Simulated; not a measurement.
The gradient vanishes at this geometry of C3H4O.

```xyz
8

C      1.8691    -0.3296    -0.6662
C      0.7300    -0.2177    -0.3092
C     -0.6574    -0.1118     0.1086
O     -0.8495     1.0860     0.8320
H      2.8819    -0.4217    -0.9798
H     -1.2935    -0.1445    -0.7872
H     -0.9051    -0.9917     0.7188
H     -1.7756     1.1309     1.0829
```
Charge 0, spin multiplicity 1.

Question: Minimum or saddle, according to PBE0-D3(BJ)/def2-TZVP, restricted?

Answer: Minimum. Vibrational wavenumbers (cm⁻¹): 192, 216, 324, 563, 658, 717, 927, 1022, 1099, 1248, 1257, 1451 (the lowest ones). The finite-difference Hessian keeps the D3 coordination weights fixed. Another start of this set ends 14.72 kJ/mol lower at this level (CC#CO; C1).
